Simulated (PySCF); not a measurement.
NICS in isomers of C7H9NOS.

Probes without a nucleus sit at each ring's centroid and 1 Å off its mean plane on both sides; NICS is minus the shielding there, NICSzz its component along the normal. Level: GIAO PBE0/pcSseg-1 (PySCF, non-relativistic, gas phase) on the GFN2-xTB geometries, one conformer each. Atom numbers follow the mapped SMILES.

Question: Order these rings by mean NICS(1)zz, lowest (most negative) first (ppm).
A. ring C2–C3–C4–N5–C7–C8 in `[CH3:1][c:2]1[cH:3][cH:4][n+:5]([O-:6])[cH:7][c:8]1[CH2:9][SH:10]`
B. ring C4–N5–C6–C7–S10 in `[CH2:1]=[CH:2][CH2:3][c:4]1[n:5][cH:6][c:7]([CH2:8][OH:9])[s:10]1`
C. ring C3–C5–C6–N7–C8–C10 in `[CH:1]#[C:2][C@@:3]1([SH:4])[CH2:5][CH2:6][NH:7][C:8](=[O:9])[CH2:10]1`
D. ring C2–C4–C5–C6–S9 in `[CH3:1][C:2]1([CH3:3])[CH2:4][CH:5]=[C:6]([C:7]#[N:8])[S@@:9]1=[O:10]`
E. ring C2–C3–C6–C8–S9 in `[CH2:1]=[C:2]1[C@@H:3]([C:4]#[N:5])[C@H:6]([CH3:7])[CH2:8][S@@:9]1=[O:10]`
F. ring C4–C5–C6–C9–O10 in `[CH2:1]=[N:2][CH2:3][c:4]1[cH:5][c:6]([S:7][CH3:8])[cH:9][o:10]1`

Answer: F (-24.7), B (-23.6), A (-19.9), E (-5.0), D (-2.7), C (0.0).

```csv
SMILES,ring,NICS(0),NICS(1),NICS(1)zz,HOMA,rms pucker (Å),ring atoms with four or more neighbours
C=NCc1cc(SC)co1,5-membered ring with O; formal bonds all aromatic,-10.9,-9.6,-24.7,0.47,0.00,0
C=CCc1ncc(CO)s1,5-membered ring with N and S; formal bonds all aromatic,-10.6,-10.6,-23.6,0.71,0.00,0
Cc1cc[n+]([O-])cc1CS,6-membered ring with N; formal bonds all aromatic,-6.7,-8.6,-19.9,0.97,0.00,0
C=C1[C@@H](C#N)[C@H](C)C[S@@]1=O,5-membered ring with S; formal bonds all single,-3.5,-3.2,-5.0,–,0.19,3
CC1(C)CC=C(C#N)[S@@]1=O,"5-membered ring with S; formal bonds 1 double, 4 single",-2.4,-3.0,-2.7,–,0.15,2
C#C[C@@]1(S)CCNC(=O)C1,6-membered ring with N; formal bonds all single,-3.0,-2.5,0.0,–,0.21,4
```

NICS(0) gives another order. The isotropic NICS(1) gives another order. HOMA uses Krygowski's 1993 parameters; it is left out where a ring has a four-coordinate atom, a triple bond, no multiple bond or a kind of bond without parameters. NICS(1) and NICS(1)zz are means over the two faces.

Time and hardware: 6 timed runs behind this (PBE0/pcSseg-1 NMR shielding; inputs of 19 atoms) needed 45 to 55 s of wall time each (median 46 s), on one thread of Arm Neoverse V1 or Arm Neoverse V2. The hosts were shared, so the times are rough.
